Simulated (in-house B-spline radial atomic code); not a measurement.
## Ionising Cf6+ with different functionals

Computed with a B-spline radial code for spherical atoms: scalar-relativistic (spin-free X2C) Hamiltonian, Fermi nucleus of rms radius 5.84348 fm, spin-polarised at highest spin, spherical fractional occupations for the functionals, and exact exchange of hybrids averaged over the configuration. The ionisation energy is the difference of two self-consistent energies, [Rn] 5f6 → [Rn] 5f5, without Breit or QED terms; ε is the level of the shell that loses the electron (its least bound occupied spin orbital). There is no spin-orbit coupling in this Hamiltonian.

```tsv
method	rung	ΔSCF (eV)	-ε(5f) (eV)
PBE0	global hybrid	95.82	89.18
B3LYP	global hybrid	95.67	88.44
TPSSh	global hybrid	95.84	87.45
BHandHLYP	global hybrid	95.40	91.70
r2SCAN0	global hybrid	96.18	89.58
B97-1	global hybrid	95.72	88.60
HSE06	range-separated hybrid	95.79	88.74
wB97X	range-separated hybrid	95.61	91.51
CAM-B3LYP	range-separated hybrid	95.57	90.38
LC-wPBE	range-separated hybrid	95.71	91.62
```

Q: Among the functionals, which spreads more, the ΔSCF values or the orbital energies?

A: The orbital energies: ΔSCF values span about 0.78 eV and the orbital energies 4.25 eV; here energy differences depend much less on the functional than eigenvalues do.

Q: How do they compare with the NIST value?

A: NIST lists 91 eV ± 2 (tabulated theory, ground level to ground level). Errors run from +4.40 to +5.18 eV. The correlated functionals all miss on the same side by more than they spread, so the cause is common to them (spin-orbit coupling, Breit-QED terms, multiplet and fine-structure energies, or a listed next ion that isn't the cheapest removal here) and closeness doesn't rank the functionals.

Timing: 10 timed runs behind this took 0.58 to 4.2 s of wall time each (median 0.8 s), on one thread (processor not recorded).
